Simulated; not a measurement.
Program: an electronic-structure code. Geometries: PBE0-D4/def2-TZVP. ΔE: electronic, gas phase. CBS: MP2 limit from def2 TZ/QZ plus the TZ coupled-cluster correction, frozen cores. This one scheme is used for every species. Functionals use def2-TZVPP. For Ge outer-core shells are correlated without core-valence functions, which leaves a few kJ/mol of doubt a bond. Scalar relativity is left out up to krypton. One conformer a species, not always the lowest.

Consider the cleavage of the Ge–B bond: `[BH2][GeH2][SiH2]C` + H–F → `C[SiH2][GeH2][F]` + BH₃.

`[BH2][GeH2][SiH2]C`:

Cartesian coordinates in Å:
```
B 1.909 1.266 0.688
Ge 0.686 -0.185 1.431
Si -1.273 -0.166 0.048
C -0.860 -0.640 -1.718
H 2.636 1.036 -0.232
H 1.848 2.387 1.098
H 1.282 -1.604 1.333
H 0.240 0.050 2.886
H -1.882 1.193 0.089
H -2.262 -1.120 0.624
H -0.160 0.072 -2.160
H -0.402 -1.631 -1.755
H -1.762 -0.658 -2.334
```

H–F:

```xyz
2

F     0.085    0.430   -0.138
H    -0.085   -0.430    0.138
```

`C[SiH2][GeH2][F]`:

```xyz
11

C    -1.196    0.633    1.083
Si    0.593    0.289    0.656
Ge    0.734   -0.713   -1.505
F    -0.394   -2.059   -1.473
H    -1.778   -0.291    1.045
H    -1.636    1.341    0.378
H    -1.279    1.053    2.088
H     1.215   -0.640    1.637
H     1.399    1.542    0.628
H     0.247    0.180   -2.663
H     2.095   -1.334   -1.872
```

BH₃:

Cartesian coordinates in Å:
```
B 0.000 0.000 0.000
H 0.037 1.192 0.031
H 0.220 -0.578 -1.021
H -0.258 -0.615 0.990
```

```csv
level,ΔE (kcal/mol),difference from CCSD(T)/CBS
LDA (SPW92),-6.4,3.8
BLYP-D4,-13.9,-3.7
r2SCAN-D4,-12.0,-1.8
BHLYP-D4,-15.5,-5.3
ωB97X-V,-14.7,-4.5
ωB97M-V,-13.7,-3.5
B2PLYP,-14.7,-4.5
PBE,-10.2,0.0
revPBE,-11.2,-1.0
PBE0,-10.5,-0.3
BHLYP,-16.9,-6.7
RPA@PBE/def2-TZVPP,-12.8,-2.6
MP2/def2-TZVPP,-11.5,-1.3
CCSD(T)/def2-TZVPP,-11.4,-1.2
HF/def2-QZVPP,-21.6,-11.4
MP2/def2-QZVPP,-11.1,-0.9
CCSD(T)/CBS,-10.2,0
```

Largest T1 diagnostic among the species: 0.012.

From BLYP to BHLYP (50 % exact exchange), in def2-TZVPP and without D4, ΔE moves by −1.2 kcal/mol. Leaving LDA and LC-ωPBE aside and taking each functional with its dispersion term where it has one, the values, not all of them listed here, spread over 6.2 kcal/mol, from BHLYP-D4 to PBE-D4. LDA lies +3.7 kcal/mol from PBE without D4.

CCSD(T)/CBS has its own doubt, a few kJ/mol and more with outer-core shells, so smaller differences from it don't rank the levels.

Wall-clock times of runs on species here (2 to 13 atoms): BLYP-D4/def2-TZVPP single point (4 runs), 0.15 to 2.1 s each on 2 to 4 threads; PBE0-D4/def2-TZVPP single point (4 runs), 0.15 to 2.8 s each on 2 to 4 threads; LC-wPBE/def2-TZVPP single point (2 runs), 2.5 to 2.8 s each on 4 threads; B97M-V/def2-TZVPP single point (4 runs), 0.45 to 10 s each on 2 to 4 threads; PBE0-D4/def2-TZVP relaxation (4 runs), 0.76 to 41 s each on 2 to 4 threads; PBE0-D4/def2-TZVP vibrational analysis (4 runs), 1.2 s to 2.4 min each on 2 to 4 threads. They ran on Arm Neoverse V2 or Intel Xeon 6975P-C (where recorded). Some hosts were shared with other jobs. The program was a development build.
